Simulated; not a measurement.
Reaction (ligand exchange at the In–O bond): `C[O][In]([Cl])[Cl]` + CH₃SH → `C[S][In]([Cl])[Cl]` + CH₃OH

Isolated molecules relaxed with PBE0-D4/def2-TZVP; ΔE leaves out vibrations. CCSD(T)/CBS adds triple-zeta CCSD(T) − MP2 to the extrapolated MP2 energy (def2 sets, frozen cores). This one scheme is used for every species. Functionals use def2-TZVPP. HSE06 is defined as in plane-wave codes. def2 core potentials past Kr. For In outer-core shells are correlated without core-valence functions, which leaves a few kJ/mol of doubt a bond. Each species was taken in one conformer, which may not be the lowest.

Question: Is it downhill or uphill in electronic energy at CCSD(T)/CBS, and by how much? (Estimate.)

Answer: The calculation gave: Downhill: ΔE = -69.0 kJ/mol.

Question: What do these levels give: LDA (SPW92), PBE0-D4, r2SCANh-D4, HSE06-D4, PBE-QIDH, PBE0, BHLYP, MP2/def2-SVP, MP2/def2-TZVPP, CCSD(T)/def2-TZVPP, SCS-MP2/def2-QZVPP, HF/CBS(def2)? (Best estimate.)

Answer: Computed: LDA (SPW92) -73.8, PBE0-D4 -78.1, r2SCANh-D4 -73.2, HSE06-D4 -78.5, PBE-QIDH -75.2, PBE0 -75.9, BHLYP -70.5, MP2/def2-SVP -61.0, MP2/def2-TZVPP -72.1, CCSD(T)/def2-TZVPP -67.2, SCS-MP2/def2-QZVPP -67.3, HF/CBS(def2) -67.8 kJ/mol.

Largest T1 diagnostic among the species: 0.015.

The D4 term adds −3.9 kJ/mol with B3LYP and −2.2 kJ/mol with PBE0; it sums over pairs of atoms, weighted by their polarisabilities, and B3LYP, whose exchange is more repulsive, gets the larger term. From PBE to PBE0 (25 % exact exchange), in def2-TZVPP and without D4, ΔE moves by −5.8 kJ/mol.

B3LYP here is the variant with VWN-RPA as its local correlation; programs differ in this.

Wall times of runs on species here (6 to 8 atoms): PBE0-D4/def2-TZVPP single point (4 runs), 0.35 to 4.4 s each; r2SCANh-D4/def2-TZVPP single point (4 runs), 0.65 to 7.5 s each; CCSD(T)/def2-QZVPP single point (2 runs), 14 to 87 s each; CCSD(T)/def2-TZVPP single point (4 runs), 1.4 s to 3.8 min each. They ran on 2 to 4 threads of various Arm Neoverse and Intel Xeon processors (where recorded). Some hosts were shared, so the times are rough. The program was a development build.
